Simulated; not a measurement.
Reaction (ligand exchange at the Al–Cl bond): `[OH][AlH][Cl]` + `FBS` → `[OH][AlH][S]BF` + HCl

Computed with an electronic-structure code on PBE0-D4/def2-TZVP structures; ΔE is electronic, products minus reactants. CCSD(T)/CBS adds triple-zeta CCSD(T) − MP2 to the extrapolated MP2 energy (def2 sets, frozen cores). This one scheme is used for every species. DFT in def2-TZVPP. Each species was taken in one conformer, which may not be the lowest. Close contacts that the SMILES don't draw, and that count in the energies: F···Al 2.04 Å in `[OH][AlH][S]BF`.

`[OH][AlH][Cl]`:

Cartesian coordinates in Å:
```
O 0.814 0.547 -0.835
Al -0.231 -0.426 0.056
Cl -1.092 0.313 1.819
H 1.055 1.440 -0.595
H -0.546 -1.873 -0.445
```

`FBS`:

Z-matrix (Å, degrees):
```
B
F 1 1.322
S 1 1.794 2 117.9
H 1 1.194 2 119.5 3 -180.0
H 3 1.342 1 94.9 2 180.0
```

`[OH][AlH][S]BF`:

Z-matrix (Å, degrees):
```
Al
S 1 2.279
B 1 2.549 2 42.0
O 1 1.689 2 117.9 3 103.4
F 1 2.035 2 75.5 3 1.1
H 1 1.567 2 119.4 3 -97.2
H 3 1.186 1 167.8 2 -174.0
H 4 0.955 1 125.0 2 -12.1
```

HCl:

Z-matrix (Å, degrees):
```
Cl
H 1 1.279
```

| level | ΔE (kJ/mol) | difference from CCSD(T)/CBS |
| --- | --- | --- |
| B97M-V | 47.6 | 7.4 |
| r2SCANh-D4 | 44.0 | 3.8 |
| PBE-QIDH | 43.6 | 3.4 |
| revPBE | 52.4 | 12.2 |
| PBE0 | 47.2 | 7.0 |
| CCSD/def2-SVP | 46.0 | 5.8 |
| CCSD/def2-TZVPP | 46.5 | 6.3 |
| HF/def2-QZVPP | 71.0 | 30.8 |
| HF/CBS(def2) | 70.8 | 30.6 |
| MP2/CBS(def2) | 38.7 | -1.5 |
| CCSD(T)/CBS | 40.2 | 0 |

Largest T1 diagnostic among the species: 0.014.

The D4 term adds −6.7 kJ/mol with B3LYP and −3.7 kJ/mol with PBE0; it sums over pairs of atoms, weighted by their polarisabilities, and B3LYP, whose exchange is more repulsive, gets the larger term. In def2-TZVPP, CCSD(T) changes the Hartree–Fock value by −30.4 kJ/mol (the triples alone add −4.9 kJ/mol) and MP2 changes it by −31.9 kJ/mol. Leaving LDA and LC-ωPBE aside and taking each functional with its dispersion term where it has one, the values, not all of them listed here, spread over 10.6 kJ/mol, from PBE-D4 to BHLYP-D4. LDA lies −12.3 kJ/mol from PBE without D4.

B3LYP here is the variant with VWN-RPA as its local correlation; programs differ in this.

CCSD(T)/CBS has its own doubt, a few kJ/mol and more with outer-core shells, so smaller differences from it don't rank the levels.

Wall-clock times of runs on species here (2 to 8 atoms): CCSD(T)/def2-SVP single point (4 runs), 0.1 to 4.8 s each; BHLYP-D4/def2-TZVPP single point (4 runs), 0.25 to 5.5 s each; r2SCANh-D4/def2-TZVPP single point (4 runs), 0.6 to 8.5 s each; CCSD(T)/def2-TZVPP single point (4 runs), 0.25 s to 2.4 min each; PBE0-D4/def2-TZVP vibrational analysis (4 runs), 1.5 s to 2.9 min each; CCSD(T)/def2-QZVPP single point (3 runs), 0.95 s to 3.2 min each. They ran on 2 threads of Arm Neoverse V1 (where recorded). Some hosts were shared, and the program was a development build.
